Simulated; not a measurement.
Coulomb parameter of the 5f shell of the uranium ion U2+ in the model configuration [Rn] 5f2.5 7s1.5, as a second difference U = [E(n + 0.5) + E(n - 0.5) - 2 E(n)] / (0.5)^2 with all orbitals relaxed. "Bare": the charge of the atom changes with n. "Screened": the 7s shell takes up the change at fixed total charge, which measures U(5f,5f) + U(7s,7s) - 2 U(5f,7s). Calculated with a radial shooting solver on a logarithmic mesh with Libxc functionals: Dirac Kohn-Sham, BLYP, spin-unpolarised, spherical densities, point nucleus; open shells are shared between the two j in proportion to 2j + 1.

case              configuration  E - E(n) (eV)
start          [Rn] 5f2.5 7s1.5          0.000
bare +0.5        [Rn] 5f3 7s1.5         -8.392
bare -0.5        [Rn] 5f2 7s1.5         11.567
screened +0.5      [Rn] 5f3 7s1         -1.290
screened -0.5      [Rn] 5f2 7s2          2.194

U(bare) = 12.698 eV, U(screened by 7s) = 3.616 eV.

Time and hardware: 5 timed runs behind this took 0.23 to 0.25 s of wall time each (median 0.24 s), on one thread (processor not recorded).
